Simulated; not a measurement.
Born–Oppenheimer molecular dynamics of ClH$_{3}$MgO$_{3}$ (8 atoms, charge 0, multiplicity 1). It starts at the highest image of a converged band, a first-order saddle point between two minima.

Theory: UKS PBE0-D4/6-31G.

```yaml
ensemble: NVE (velocity Verlet)
time_step: 0.5 fs
steps_asked: 200
starting_velocities_drawn_for: 300 K
seed: 4385
```

Frames 5 fs apart, positions in Å, forces in eV/Å.

Velocities at 40.0 fs (Å/ps):

```
Mg -1.14 4.74 4.94
O -3.67 -4.99 -4.23
Cl 3.64 -0.53 0.45
H 30.70 -5.10 19.27
O -7.89 2.90 -4.56
O 3.00 -4.61 -0.08
H 4.79 10.54 -9.57
H 0.02 5.34 -3.85
```

```xyz
8
Properties=species:S:1:pos:R:3:forces:R:3 time_fs=40.0 energy_less_start_eV=-0.085 T=409
Mg -0.753 0.044 -0.528 -0.13 0.22 -0.49
O 1.103 -0.463 -0.968 -0.45 0.84 1.14
Cl -2.633 0.302 -1.904 0.54 -0.09 0.44
H 1.367 0.090 -0.067 -0.23 -0.80 -0.76
O 0.560 0.863 0.950 -0.30 0.15 -0.24
O -0.478 -0.212 1.412 0.38 0.04 0.15
H 1.746 -0.908 -1.511 0.36 -0.22 -0.25
H -0.607 0.040 2.339 -0.18 -0.14 0.02
8
Properties=species:S:1:pos:R:3:forces:R:3 time_fs=45.0 energy_less_start_eV=-0.167 T=515
Mg -0.759 0.068 -0.507 -0.06 0.27 -0.53
O 1.087 -0.482 -0.979 0.84 -0.04 0.22
Cl -2.613 0.299 -1.901 0.45 -0.08 0.38
H 1.435 -0.037 -0.111 -0.45 -0.20 -0.54
O 0.519 0.878 0.926 -0.17 0.17 -0.13
O -0.461 -0.235 1.413 0.14 -0.03 0.44
H 1.765 -0.863 -1.566 -0.57 0.10 0.18
H -0.631 0.048 2.326 -0.17 -0.18 -0.02
8
Properties=species:S:1:pos:R:3:forces:R:3 time_fs=50.0 energy_less_start_eV=-0.201 T=557
Mg -0.766 0.096 -0.490 0.03 0.19 -0.59
O 1.075 -0.503 -0.992 -0.14 -0.15 0.08
Cl -2.591 0.295 -1.894 0.31 -0.06 0.27
H 1.463 -0.162 -0.143 -0.08 0.33 0.12
O 0.475 0.896 0.900 -0.15 0.15 0.22
O -0.441 -0.258 1.421 -0.03 -0.18 0.26
H 1.710 -0.827 -1.630 0.07 -0.28 -0.42
H -0.691 0.018 2.315 -0.01 0.00 0.05
8
Properties=species:S:1:pos:R:3:forces:R:3 time_fs=55.0 energy_less_start_eV=-0.180 T=531
Mg -0.772 0.125 -0.479 0.14 -0.09 -0.70
O 1.063 -0.529 -1.009 0.16 0.15 0.62
Cl -2.565 0.292 -1.886 0.11 -0.02 0.14
H 1.479 -0.193 -0.133 -0.38 -0.14 -1.18
O 0.430 0.916 0.877 -0.03 0.02 0.64
O -0.421 -0.284 1.432 -0.09 -0.11 0.13
H 1.632 -0.831 -1.735 -0.10 0.05 0.43
H -0.752 -0.014 2.307 0.18 0.14 -0.08
8
Properties=species:S:1:pos:R:3:forces:R:3 time_fs=60.0 energy_less_start_eV=-0.191 T=544
Mg -0.777 0.153 -0.475 0.18 -0.38 -0.60
O 1.047 -0.555 -1.024 -0.85 0.11 -0.01
Cl -2.540 0.288 -1.877 -0.12 0.01 -0.05
H 1.494 -0.190 -0.225 0.25 0.09 -0.11
O 0.384 0.937 0.863 0.05 0.00 0.86
O -0.403 -0.312 1.445 0.04 0.11 -0.20
H 1.553 -0.840 -1.787 0.31 -0.10 0.05
H -0.777 -0.012 2.291 0.15 0.16 0.06
8
Properties=species:S:1:pos:R:3:forces:R:3 time_fs=65.0 energy_less_start_eV=-0.164 T=510
Mg -0.780 0.177 -0.477 0.33 -0.60 -0.42
O 1.019 -0.581 -1.043 0.35 0.60 0.47
Cl -2.515 0.284 -1.869 -0.39 0.03 -0.26
H 1.558 -0.162 -0.306 -0.60 -0.37 -0.56
O 0.339 0.958 0.863 0.23 -0.02 0.86
O -0.384 -0.337 1.455 0.06 0.56 -0.14
H 1.529 -0.868 -1.812 -0.07 -0.11 0.06
H -0.764 0.021 2.280 0.10 -0.10 0.00
8
Properties=species:S:1:pos:R:3:forces:R:3 time_fs=70.0 energy_less_start_eV=-0.110 T=440
Mg -0.780 0.196 -0.483 0.47 -0.70 -0.12
O 0.990 -0.603 -1.062 0.86 0.73 0.22
Cl -2.493 0.280 -1.862 -0.65 0.05 -0.48
H 1.586 -0.138 -0.404 -0.76 -0.47 -0.29
O 0.297 0.978 0.874 0.38 0.00 0.68
O -0.364 -0.355 1.463 0.08 0.76 -0.24
H 1.488 -0.928 -1.829 -0.35 -0.11 0.10
H -0.731 0.035 2.277 -0.04 -0.25 0.14
8
Properties=species:S:1:pos:R:3:forces:R:3 time_fs=75.0 energy_less_start_eV=-0.112 T=442
Mg -0.775 0.207 -0.490 0.54 -0.68 0.18
O 0.966 -0.617 -1.083 -0.71 0.32 -0.22
Cl -2.475 0.277 -1.858 -0.84 0.04 -0.64
H 1.541 -0.154 -0.457 0.47 0.06 0.45
O 0.261 0.998 0.896 0.42 -0.03 0.48
O -0.343 -0.361 1.468 0.00 0.69 -0.22
H 1.391 -1.018 -1.844 0.14 -0.15 -0.11
H -0.703 -0.009 2.303 -0.02 -0.24 0.07
8
Properties=species:S:1:pos:R:3:forces:R:3 time_fs=80.0 energy_less_start_eV=-0.068 T=388
Mg -0.765 0.212 -0.495 0.60 -0.54 0.43
O 0.934 -0.627 -1.107 0.87 1.08 1.04
Cl -2.462 0.274 -1.859 -0.92 0.03 -0.69
H 1.571 -0.179 -0.434 -1.02 -1.12 -1.37
O 0.232 1.018 0.926 0.40 -0.01 0.39
O -0.322 -0.357 1.469 -0.11 0.29 -0.19
H 1.305 -1.131 -1.852 0.11 0.26 0.49
H -0.679 -0.105 2.342 0.07 0.00 -0.11
8
Properties=species:S:1:pos:R:3:forces:R:3 time_fs=85.0 energy_less_start_eV=-0.093 T=419
Mg -0.750 0.212 -0.496 0.36 -0.21 0.67
O 0.904 -0.628 -1.127 -1.39 -0.38 -1.19
Cl -2.456 0.271 -1.864 -0.81 0.01 -0.61
H 1.547 -0.321 -0.525 1.70 0.74 1.67
O 0.208 1.038 0.961 0.25 0.16 0.25
O -0.303 -0.349 1.467 -0.13 -0.27 -0.38
H 1.253 -1.213 -1.797 -0.02 -0.31 -0.41
H -0.643 -0.201 2.365 0.04 0.27 0.00
8
Properties=species:S:1:pos:R:3:forces:R:3 time_fs=90.0 energy_less_start_eV=-0.012 T=317
Mg -0.730 0.210 -0.491 0.06 0.17 0.75
O 0.871 -0.629 -1.151 3.28 -0.42 1.23
Cl -2.456 0.268 -1.873 -0.58 -0.02 -0.43
H 1.654 -0.429 -0.480 -2.25 -0.30 -1.58
O 0.188 1.061 1.000 0.21 0.28 -0.01
O -0.285 -0.345 1.460 -0.20 -0.49 -0.09
H 1.177 -1.319 -1.781 -0.56 0.56 0.27
H -0.596 -0.240 2.378 0.04 0.22 -0.14
8
Properties=species:S:1:pos:R:3:forces:R:3 time_fs=95.0 energy_less_start_eV=-0.021 T=330
Mg -0.711 0.210 -0.478 -0.40 0.54 0.62
O 0.866 -0.636 -1.169 -2.44 -0.44 -2.08
Cl -2.459 0.265 -1.886 -0.26 -0.06 -0.19
H 1.532 -0.531 -0.559 3.06 0.51 2.59
O 0.171 1.087 1.039 0.17 0.23 -0.37
O -0.271 -0.348 1.452 -0.08 -0.37 -0.08
H 1.005 -1.363 -1.770 0.07 -0.40 -0.59
H -0.545 -0.230 2.373 -0.11 -0.02 0.09
```

Of the whole run (100 fs, mean temperature of the second half 412 K): The conserved energy stayed within 0.3 meV per atom of its start (net change 0.15 meV per atom), so the integration is sound. The kinetic energy rose, since the run started high on the potential surface and went downhill. A run of 0.1 ps of so small a system gives no equilibrium averages. The orbitals stay closed-shell, which can raise the energy where a bond breaks towards radicals; this wasn't checked here. Limits of this set-up: no polarisation functions.

The run took 14 min on 2 threads of Intel(R) Xeon(R) Platinum 8259CL CPU @ 2.50GHz (Skylake/Cascade Lake), with other jobs on the host, peak memory 0.21 GiB.
